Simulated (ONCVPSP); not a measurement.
Which setting gave this result? (curium, ONCV)

Base potential:

```
Element                 : curium (Cm)
Generator               : ONCVPSP 4.0.1
Type                    : optimised norm-conserving Vanderbilt (ONCV)
Functional              : PBE
Relativity              : scalar-relativistic
Frozen core             : [Xe] 4f14 5d10 5f7
Valence charge          : 11
Reference configuration : 6s2 6p6 6d1 7s2
Partial waves           : 6s+7s: rc 2.45 bohr, ncon 4, nbas 8, qcut 5.4 1/bohr, 3 projectors, debl 0.3 Ha; 6p: rc 2.00 bohr, ncon 3, nbas 6, qcut 5.9 1/bohr, 2 projectors, debl 2.9 Ha; 6d: rc 3.55 bohr, ncon 4, nbas 9, qcut 4.5 1/bohr, 2 projectors, debl 1 Ha
Local potential         : polynomial inside 1.35 bohr (lpopt 5, dvloc0 0 Ha)
Core correction         : Teter function fitted to the true core (icmod 2), fcfact 0.5
```

Cutoffs, loose and tight: the cutoffs (Ha) at which the residual kinetic energy of the hardest occupied pseudo-wave falls to 1 and 0.1 mHa per electron. They do not see the model core or the augmentation charge, which bear on the density cutoff. Test errors are all-electron minus pseudo excitation energies from the reference, over the configurations 6s2 6p6 6d1 7s1; 6s2 6p6 6d1 7s0; 6s2 6p6 6d0 7s0; 6s2 6p6 6d2 7s0; variants that change the core or the reference have their own tests. The largest error is taken over the tests solved by every variant that gives reliable tests at all, those not shown here included: 6s2 6p6 6d1 7s0; 6s2 6p6 6d1 7s1; 6s2 6p6 6d2 7s0.

Only the scale of all radii but the core radius (base = 1) is moved:

```
scale of all radii but the core radius (base = 1)  cutoff, loose  cutoff, tight  bound ghosts  largest test error (meV)
                                             0.79          16 Ha          36 Ha          s, p                      +6.9
                                             0.91          14 Ha          17 Ha             s                      +2.4
                                             0.97          13 Ha          16 Ha             s                      +2.4
                                             1.06          12 Ha          14 Ha          none                      -5.4
                                             1.13          11 Ha          14 Ha             d                      -9.2
                                             1.19          10 Ha          13 Ha          none                       -11
                                             1.25         9.6 Ha          13 Ha          none                       -14
                                             1.31         7.9 Ha          12 Ha          none                       -18
```

Q: One more run gave cutoff, loose: 15 Ha; cutoff, tight: 23 Ha; bound ghosts: s; largest test error (meV): +4.6. Which value of the scale of all radii but the core radius (base = 1) was used?

A: 0.86. The loose cutoff moves one way along this sweep, from 16 Ha at 0.79 to 7.9 Ha at 1.31, which places the run between 0.79 and 0.91.

Time and hardware: 10 timed runs behind this needed 4.5 to 5.8 s of wall time each (median 4.8 s), on one thread (processor not recorded).
